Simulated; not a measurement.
All-electron atom: Th3+ in [Rn] 7s1 (not the ground configuration).

Method: Dirac Kohn-Sham, PBE, spin-unpolarised, spherical densities, finite nucleus; Fermi nuclear charge, rms radius 5.7848 fm; computed with a radial shooting solver on a logarithmic mesh with Libxc functionals.

Energy parts (eV):
part                       energy
total                  -721664.61
kinetic                 872688.87
electron-nucleus      -1849878.32
Hartree                 268003.11
exchange-correlation    -12478.28

Orbitals (lengths in bohr, moments of r in powers of bohr):
1s1/2: occ. 2; eigenvalue (eV) -109688.9; <1/r> 117.8
2s1/2: occ. 2; eigenvalue (eV) -20339.88; <1/r> 29.65
2p1/2: occ. 2; eigenvalue (eV) -19617.88; <1/r> 29.63
2p3/2: occ. 4; eigenvalue (eV) -16185.34; <1/r> 22.22
3s1/2: occ. 2; eigenvalue (eV) -5115.324; <1/r> 10.82
3p1/2: occ. 2; eigenvalue (eV) -4783.260; <1/r> 10.73
3p3/2: occ. 4; eigenvalue (eV) -3997.121; <1/r> 8.776
3d3/2: occ. 4; eigenvalue (eV) -3460.256; <1/r> 8.678
3d5/2: occ. 6; eigenvalue (eV) -3298.897; <1/r> 8.274
4s1/2: occ. 2; eigenvalue (eV) -1304.160; <1/r> 4.631
4p1/2: occ. 2; eigenvalue (eV) -1154.813; <1/r> 4.524
4p3/2: occ. 4; eigenvalue (eV) -952.2110; <1/r> 3.851
4d3/2: occ. 4; eigenvalue (eV) -711.2897; <1/r> 3.668
4d5/2: occ. 6; eigenvalue (eV) -673.8041; <1/r> 3.526
4f5/2: occ. 6; eigenvalue (eV) -357.8359; <1/r> 3.248
4f7/2: occ. 8; eigenvalue (eV) -348.2790; <1/r> 3.195
5s1/2: occ. 2; eigenvalue (eV) -306.0671; <1/r> 2.035
5p1/2: occ. 2; eigenvalue (eV) -249.0938; <1/r> 1.924
5p3/2: occ. 4; eigenvalue (eV) -202.6659; <1/r> 1.678
5d3/2: occ. 4; eigenvalue (eV) -118.9395; <1/r> 1.454
5d5/2: occ. 6; eigenvalue (eV) -112.0953; <1/r> 1.402
6s1/2: occ. 2; eigenvalue (eV) -69.5675; <1/r> 0.8708
6p1/2: occ. 2; eigenvalue (eV) -52.8522; <1/r> 0.7783
6p3/2: occ. 4; eigenvalue (eV) -44.5940; <1/r> 0.6845
6d3/2: occ. 0; eigenvalue (eV) -24.4785; <1/r> 0.5081
6d5/2: occ. 0; eigenvalue (eV) -23.6480; <1/r> 0.4920
7s1/2: occ. 1; eigenvalue (eV) -22.7122; <1/r> 0.3865
7p1/2: occ. 0; eigenvalue (eV) -18.2156; <1/r> 0.3381
7p3/2: occ. 0; eigenvalue (eV) -16.5067; <1/r> 0.3086

The highest occupied level is 7s1/2 at -22.712 eV. The configuration is held as typed, so some empty levels lie below it. Summed over all electrons, <r^2> = 60.08 bohr^2, which gives a Langevin (diamagnetic) susceptibility term of -47.6 x 10^-6 cm^3/mol. The electron density at the nucleus is 5.217e+06 e/bohr^3.

Timing: the calculation behind this needed 0.2 s on one thread (processor not recorded).
